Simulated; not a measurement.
Results of a calculation; reference values are marked as such.
Ionisation ladder of tin, from Sn XXIII to Sn XLIV. Each ion is in the ground configuration listed by NIST, and IE = E(next ion) - E(this ion). Code: a radial shooting solver on a logarithmic mesh with Libxc functionals. Model: scalar-relativistic Kohn-Sham, PBE, spin-unpolarised, spherical densities, point nucleus.

\begin{tabular}{lrrrrrrrr}
species & configuration & IE, Delta-SCF (eV) & -e(HOMO) (eV) & HOMO & <r> HOMO (bohr) & IE, NIST (eV) & kind & error (eV) \\ \hline
Sn XXIII & [Ar] 3d10 & 1131.9 & 1096.6 & 3d & 0.305 & 1127 & theory & +4.9 \\
Sn XXIV & [Ar] 3d9 & 1204.2 & 1168.2 & 3d & 0.301 & 1195 & theory & +9.2 \\
Sn XXV & [Ar] 3d8 & 1278.2 & 1241.3 & 3d & 0.296 & 1269 & theory & +9.2 \\
Sn XXVI & [Ar] 3d7 & 1353.6 & 1316.0 & 3d & 0.292 & 1347 & theory & +6.6 \\
Sn XXVII & [Ar] 3d6 & 1430.6 & 1392.3 & 3d & 0.288 & 1421 & theory & +9.6 \\
Sn XXVIII & [Ar] 3d5 & 1509.1 & 1470.0 & 3d & 0.285 & 1508 & theory & +1.1 \\
Sn XXIX & [Ar] 3d4 & 1589.1 & 1549.3 & 3d & 0.281 & 1596 & theory & -6.9 \\
Sn XXX & [Ar] 3d3 & 1670.5 & 1630.0 & 3d & 0.278 & 1676 & theory & -5.5 \\
Sn XXXI & [Ar] 3d2 & 1753.4 & 1712.2 & 3d & 0.274 & 1763 & theory & -9.6 \\
Sn XXXII & [Ar] 3d1 & 1837.6 & 1795.7 & 3d & 0.271 & 1844 & theory & -6.4 \\
Sn XXXIII & [Ar] & 2096.3 & 2059.0 & 3p & 0.301 & 2074 & semi-emp. & +22.3 \\
Sn XXXIV & [Ne] 3s2 3p5 & 2172.9 & 2135.2 & 3p & 0.299 & 2142 & semi-emp. & +30.8 \\
Sn XXXV & [Ne] 3s2 3p4 & 2250.1 & 2212.1 & 3p & 0.297 & 2227 & semi-emp. & +23.1 \\
Sn XXXVI & [Ne] 3s2 3p3 & 2327.8 & 2289.5 & 3p & 0.294 & 2326 & semi-emp. & +1.8 \\
Sn XXXVII & [Ne] 3s2 3p2 & 2405.8 & 2367.4 & 3p & 0.292 & 2443 & semi-emp. & -37.2 \\
Sn XXXVIII & [Ne] 3s2 3p1 & 2484.1 & 2445.5 & 3p & 0.290 & 2499 & semi-emp. & -14.9 \\
Sn XXXIX & [Ne] 3s2 & 2691.9 & 2655.0 & 3s & 0.298 & 2687 & semi-emp. & +4.9 \\
Sn XL & [Ne] 3s1 & 2766.9 & 2729.7 & 3s & 0.296 & 2762.5 & semi-emp. & +4.4 \\
Sn XLI & [Ne] & 6499.5 & 6393.1 & 2p & 0.107 & 6421 & semi-emp. & +78.5 \\
Sn XLII & [He] 2s2 2p5 & 6717.8 & 6610.1 & 2p & 0.106 & 6631 & semi-emp. & +86.8 \\
Sn XLIII & [He] 2s2 2p4 & 6938.0 & 6829.3 & 2p & 0.105 & 6859 & semi-emp. & +79.0 \\
Sn XLIV & [He] 2s2 2p3 & 7160.0 & 7050.4 & 2p & 0.104 & 7080 & semi-emp. & +80.0 \\
\end{tabular}

Reference values: NIST Atomic Spectra Database (exp. = measured, semi-emp. = semi-empirical, theory = theoretical value adopted there). The ionisation energy per charge of the ion left behind rises most, in proportion, at Sn XLI ([Ne]), from 69.172 to 158.53 eV. Against the entries that are not theoretical the mean signed error is +0.6 % and the largest -1.5 %. Spin polarisation and multiplet splitting are left out, so open shells lie too high by an amount that depends on their filling. Spin-orbit splitting is averaged out at the scalar-relativistic level.

Beside tabulated values, note that spin-unpolarised runs miss the spin-polarisation part of the exchange energy of open shells.

Timing: 23 timed runs behind this took 0.04 to 0.1 s of wall time each (median 0.07 s), on one thread (processor not recorded).
